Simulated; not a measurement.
Reactions of `[CH3][SnH2][CH2][SiH3]`.

Calculated with an electronic-structure code (gas phase, PBE0-D4/def2-TZVP geometries, no zero-point term in ΔE). CCSD(T)/CBS adds triple-zeta CCSD(T) − MP2 to the extrapolated MP2 energy (def2 sets, frozen cores). This one scheme is used for every species. DFT in def2-TZVPP. B3LYP here is the variant with VWN-RPA as its local correlation; programs differ in this. def2 core potentials past Kr. For Se, Sn outer-core shells are correlated without core-valence functions, which leaves a few kJ/mol of doubt a bond. Scalar relativity is left out up to krypton. Each species was taken in one conformer, which may not be the lowest.

```
                                                                               reaction  CCSD(T)/CBS(def2) (kJ/mol)
              `[CH3][SnH2][CH2][SiH3]` + `C=CCC#N` → `[CH3][SnH2][C]#N` + `C=CCC[SiH3]`                          -3
                       `[CH3][SnH2][CH2][SiH3]` + H₂Se → `[CH3][SnH2][SeH]` + `C[SiH3]`                         -92
                      `[CH3][SnH2][CH2][SiH3]` + `CCO` → `CC[O][SnH2][CH3]` + `C[SiH3]`                         -33
                        `[CH3][SnH2][CH2][SiH3]` + NH₃ → `[NH2][SnH2][CH2][SiH3]` + CH₄                         -13
                  `[CH3][SnH2][CH2][SiH3]` + `C=CS` → `C=CS[SiH3]` + `[CH3][SnH2][CH3]`                           ?
                  `[CH3][SnH2][CH2][SiH3]` + `ClCCl` → `[SiH3]CC(Cl)Cl` + `[CH3][SnH3]`                           ?
                         `[CH3][SnH2][CH2][SiH3]` + H₂O → `[OH][SnH2][CH2][SiH3]` + CH₄                         -39
`[CH3][SnH2][CH2][SiH3]` + `[CH3][Sn][SH]` → `[SiH3][CH2][SnH2][SH]` + `[CH3][Sn][CH3]`                          57
                         `[CH3][SnH2][CH2][SiH3]` + H₂S → `[SiH3][CH2][SnH2][SH]` + CH₄                           ?
                                           `[CH3][SnH2][CH2][SiH3]` → `C[SiH](C)[SnH3]`                         -46
```

**Question.** Fill in the missing values. (Estimate.)

**Answer.** The calculation gave: `[CH3][SnH2][CH2][SiH3]` + `C=CS` → `C=CS[SiH3]` + `[CH3][SnH2][CH3]`: -48.1 kJ/mol; `[CH3][SnH2][CH2][SiH3]` + `ClCCl` → `[SiH3]CC(Cl)Cl` + `[CH3][SnH3]`: +28.9 kJ/mol; `[CH3][SnH2][CH2][SiH3]` + H₂S → `[SiH3][CH2][SnH2][SH]` + CH₄: -85.1 kJ/mol.

Largest T1 diagnostic: 0.015, for `[CH3][Sn][SH]`.

Wall-clock times of runs on species here (3 to 15 atoms): PBE0-D4/def2-TZVPP single point (25 runs), 0.2 to 16 s each on 2 to 4 threads, plus one NVIDIA H100 GPU for 3 of the runs; PBE0-D4/def2-TZVP relaxation (25 runs), 0.6 s to 3.1 min each on 2 to 4 threads, plus one NVIDIA H100 GPU for 3 of the runs; CCSD(T)/def2-TZVPP single point (25 runs), 0.3 s to 14 min each on 2 to 4 threads, plus one NVIDIA H100 GPU for 3 of the runs; PBE0-D4/def2-TZVP vibrational analysis (16 runs), 0.8 s to 3.6 min each on 2 to 4 threads. They ran on various AMD EPYC, Arm Neoverse and Intel Xeon processors (where recorded). Some hosts and some GPUs were shared, and the program was a development build.
